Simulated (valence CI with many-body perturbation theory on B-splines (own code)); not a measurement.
## E1 transitions of Fl¹⁰¹⁺

Level of theory: valence CI with perturbative core correlation (CI+MBPT): three valence electrons over a frozen Dirac-Fock core [Ne], radial functions for each j: 11 s, 11 p, 9 d, 7 f, 5 g, 2 h, 1 i, with the one-electron correlation potential Σ1 (screened to all orders), the two-electron term Σ2, the three-electron term Σ3, Breit, model QED; selected single and double excitations, second order for the rest (own B-spline code, finite nucleus).

The last digits are not significant, and no measured levels were compared; by estimate large intervals hold to a few tenths of a per cent, small ones and those within an open d or f shell to about a per cent. The start configuration was taken from a lighter ion of the sequence.

Lines 1 to 50 of 237 in falling wavelength, among levels below 639.36 Ry, chosen from the strongest by gf and those to the six lowest levels. Wavelengths and rates use the calculated energies. Electric multipoles are in the length gauge, E1 and E2 with the static RPA response of the core. Weak lines are less certain than strong ones. Lines between different terms over intervals too small for the method are left out, as are lines whose strength nearly cancels. The highest levels of a list are the least certain.

Levels are named by their leading jj configuration (3d3/2^4 stands for four electrons in 3d with j = 3/2), which in mixed levels can hold well under half, so a name can repeat and another be missing. Letters in brackets count levels of one name in rising energy.

```csv
λ vac (nm),Upper,Lower,A (s⁻¹),log gf,Branch %
4.603,(3s 3p1/2 3p3/2) J=3/2 [a],(3s^2 3p3/2) J=3/2,3.72e+09,-2.33,0.2
4.127,(3s 3p1/2 3d3/2) J=3/2 [a],(3s 3p1/2 3p3/2) J=3/2 [b],2.11e+09,-2.67,0.3
4.105,(3s 3p1/2 3p3/2) J=5/2,(3s^2 3p3/2) J=3/2,3.79e+10,-1.24,53.9
4.086,(3s 3p1/2 3d5/2) J=7/2,(3s^2 3d5/2) J=5/2,5.06e+10,-0.99,1.6
4.025,(3p1/2 3d3/2 3d5/2) J=9/2,(3s 3d3/2 3d5/2) J=7/2 [a],3.18e+10,-1.11,0.9
3.793,(3s 3p1/2 3d3/2) J=3/2 [a],(3s 3p1/2 3p3/2) J=5/2,5.39e+09,-2.33,0.7
3.774,(3s 3p1/2 3p3/2) J=3/2 [b],(3s^2 3p3/2) J=3/2,6.31e+10,-1.27,0.2
3.759,(3s 3p1/2^2) J=1/2,(3s^2 3p1/2) J=1/2,9.92e+10,-1.38,100.0
3.675,(3s 3p1/2 3d3/2) J=5/2,(3s 3p1/2 3p3/2) J=3/2 [b],2.67e+10,-1.49,21.1
3.674,(3p1/2^2 3p3/2) J=3/2,(3s 3p1/2 3p3/2) J=3/2 [b],8.99e+10,-1.14,0.4
3.636,(3p1/2^2 3d5/2) J=5/2,(3s 3p1/2 3d5/2) J=3/2,7.03e+10,-1.08,2.0
3.625,(3p1/2 3p3/2 3d5/2) J=3/2 [a],(3s 3p3/2 3d5/2) J=5/2 [a],9.24e+10,-1.14,0.1
3.607,(3p1/2 3p3/2 3d3/2) J=5/2 [a],(3s 3p3/2 3d3/2) J=5/2 [a],6.99e+10,-1.09,0.1
3.594,(3p1/2^2 3d5/2) J=5/2,(3s 3p1/2 3d5/2) J=5/2 [b],7.61e+10,-1.05,2.1
3.492,(3s 3p1/2 3p3/2) J=1/2,(3s^2 3p3/2) J=3/2,7.06e+10,-1.59,0.0
3.471,(3p1/2 3p3/2^2) J=3/2,(3s 3p3/2^2) J=5/2,1.20e+11,-1.06,0.1
3.468,(3p1/2 3p3/2 3d5/2) J=5/2 [b],(3s 3p3/2 3d5/2) J=7/2 [a],7.86e+10,-1.07,0.1
3.448,(3s 3p1/2 3d3/2) J=3/2 [a],(3s 3p1/2 3p3/2) J=3/2 [a],2.49e+10,-1.75,3.4
3.434,(3p1/2 3p3/2 3d5/2) J=7/2 [a],(3s 3p3/2 3d5/2) J=9/2,1.08e+11,-0.82,0.1
3.424,(3p1/2^2 3d3/2) J=3/2,(3p1/2^2 3p3/2) J=3/2,1.08e+11,-1.12,21.2
3.424,(3p1/2^2 3d3/2) J=3/2,(3s 3p1/2 3d3/2) J=5/2,1.60e+11,-0.95,31.2
3.424,(3p1/2 3p3/2 3d3/2) J=5/2 [b],(3s 3p3/2 3d3/2) J=7/2,1.16e+11,-0.91,0.0
3.407,(3s 3p1/2 3d3/2) J=5/2,(3s 3p1/2 3p3/2) J=5/2,2.26e+10,-1.63,17.9
3.407,(3p1/2^2 3p3/2) J=3/2,(3s 3p1/2 3p3/2) J=5/2,1.37e+11,-1.02,0.6
3.402,(3p1/2^2 3d5/2) J=5/2,(3s 3p1/2 3d5/2) J=7/2,1.46e+11,-0.82,4.1
3.383,(3p1/2 3p3/2 3d5/2) J=9/2,(3s 3p3/2 3d5/2) J=9/2,7.57e+10,-0.89,0.1
3.241,(3p1/2 3d3/2 3d5/2) J=9/2,(3p1/2 3p3/2 3d5/2) J=9/2,6.31e+10,-1.00,1.8
3.157,(3s 3p1/2 3d3/2) J=1/2,(3s 3p1/2 3p3/2) J=3/2 [b],4.03e+09,-2.92,0.0
3.126,(3s 3p1/2 3d3/2) J=5/2,(3s 3p1/2 3p3/2) J=3/2 [a],2.92e+07,-4.59,0.0
3.126,(3p1/2^2 3p3/2) J=3/2,(3s 3p1/2 3p3/2) J=3/2 [a],1.96e+10,-1.94,0.1
2.967,(3s 3p1/2 3d3/2) J=3/2 [b],(3s 3p1/2 3p3/2) J=3/2 [b],2.09e+09,-2.96,0.0
2.790,(3s 3p1/2 3d3/2) J=3/2 [b],(3s 3p1/2 3p3/2) J=5/2,2.83e+10,-1.88,0.0
2.744,(3s 3p1/2 3d3/2) J=1/2,(3s 3p1/2 3p3/2) J=3/2 [a],1.33e+10,-2.52,0.0
2.599,(3s 3p1/2 3d3/2) J=3/2 [b],(3s 3p1/2 3p3/2) J=3/2 [a],6.72e+08,-3.56,0.0
1.392,(3s 3p1/2 3d5/2) J=5/2 [b],(3s^2 3d3/2) J=3/2,5.65e+11,-1.01,15.8
1.365,(3p1/2^2 3d5/2) J=5/2,(3s 3p1/2 3d3/2) J=3/2 [b],5.40e+11,-1.04,15.0
1.361,(3p1/2 3p3/2 3d5/2) J=9/2,(3s 3p3/2 3d3/2) J=7/2,3.82e+11,-0.97,0.7
1.345,(3s 3p3/2 3d5/2) J=3/2 [a],(3s 3p3/2^2) J=3/2,1.30e+12,-0.85,5.1
1.329,(3s 3p1/2 3d5/2) J=5/2 [a],(3s 3p1/2 3p3/2) J=3/2 [b],3.00e+08,-4.32,0.0
1.307,(3s 3d3/2 3d5/2) J=3/2 [b],(3s 3p3/2 3d3/2) J=1/2 [b],1.31e+12,-0.87,0.5
1.305,(3s 3d3/2 3d5/2) J=7/2 [b],(3s 3p3/2 3d3/2) J=5/2 [c],3.04e+12,-0.21,1.2
1.305,(3s 3d3/2 3d5/2) J=5/2 [b],(3s 3p3/2 3d3/2) J=5/2 [c],1.13e+12,-0.76,0.4
1.304,(3p1/2 3d3/2 3d5/2) J=7/2,(3p1/2 3p3/2 3d3/2) J=7/2,6.88e+11,-0.85,16.3
1.294,(3s 3p1/2 3d5/2) J=3/2,(3s 3p1/2 3p3/2) J=1/2,2.62e+12,-0.58,40.0
1.292,(3s 3p1/2 3d5/2) J=5/2 [a],(3s 3p1/2 3p3/2) J=5/2,9.99e+10,-1.82,2.8
1.290,(3p1/2 3p3/2 3d5/2) J=3/2 [a],(3p1/2 3p3/2^2) J=3/2,1.69e+12,-0.77,1.6
1.288,(3s 3d3/2 3d5/2) J=1/2,(3s 3p3/2 3d3/2) J=1/2 [b],2.93e+12,-0.84,1.0
1.283,(3s 3d3/2 3d5/2) J=5/2 [b],(3s 3p3/2 3d3/2) J=3/2 [b],1.81e+12,-0.57,0.6
1.278,(3p1/2 3p3/2 3d5/2) J=1/2,(3p1/2 3p3/2^2) J=1/2,2.17e+12,-0.97,5.6
1.278,(3p1/2 3d3/2 3d5/2) J=5/2,(3p1/2 3p3/2 3d3/2) J=3/2 [a],1.79e+12,-0.58,18.8
```

Timing: the run behind this took 1.7 min on one thread of Arm Neoverse V1. The host was shared, so the time is rough.
